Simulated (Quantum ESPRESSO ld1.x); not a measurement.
Values are calculated unless marked as measured or tabulated.
Question: The berkelium ion Bk4+, configuration [Rn] 5f7 (the NIST ground configuration). Level of theory: Dirac Kohn-Sham, revPBE, spin-unpolarised, spherical densities, point nucleus; open shells fill j = l - 1/2 first (ld1.x of Quantum ESPRESSO 7.5). Some entries of the table are withheld. Estimate them.

orbital,occ.,eigenvalue (eV),<1/r> (bohr^-1),r(max) (bohr)
1s1/2,2,-132058,136.2,0.007332
2s1/2,2,-25206.0,34.81,0.04463
2p1/2,2,(1),34.64,0.03137
2p3/2,4,(2),24.23,0.04098
3s1/2,2,-6502.48,12.56,0.1264
3p1/2,2,-6108.65,12.44,0.1167
3p3/2,4,-4939.86,9.677,0.1356
3d3/2,4,-4334.71,(3),0.1039
3d5/2,6,-4105.43,(4),0.1088
4s1/2,2,-1740.45,5.386,0.2806
4p1/2,2,-1560.74,5.265,0.2762
4p3/2,4,-1247.89,4.319,0.3123
4d3/2,4,-967.637,4.144,0.2993
4d5/2,6,-911.300,3.960,0.3094
4f5/2,6,-542.242,3.713,0.2599
4f7/2,8,-526.913,3.644,0.2643
5s1/2,2,-429.749,2.426,0.5750
5p1/2,2,-357.345,2.311,0.5886
5p3/2,4,-278.572,1.954,0.6614
5d3/2,4,-173.364,1.737,0.7044
5d5/2,6,-161.581,1.666,0.7274
6s1/2,2,-96.7589,1.037,1.201
6p1/2,2,-74.6389,0.9312,1.297
6p3/2,4,-60.7265,0.7887,1.484
5f5/2,6,-47.7625,1.189,0.8754
5f7/2,1,-46.0877,1.160,0.8920

Answer: 
(1) 2p1/2 eigenvalue (eV): -24334.1
(2) 2p3/2 eigenvalue (eV): -19331.9
(3) 3d3/2 <1/r> (bohr^-1): 9.581
(4) 3d5/2 <1/r> (bohr^-1): 9.058

The run behind this took 1.1 s of wall time on one thread (processor not recorded).
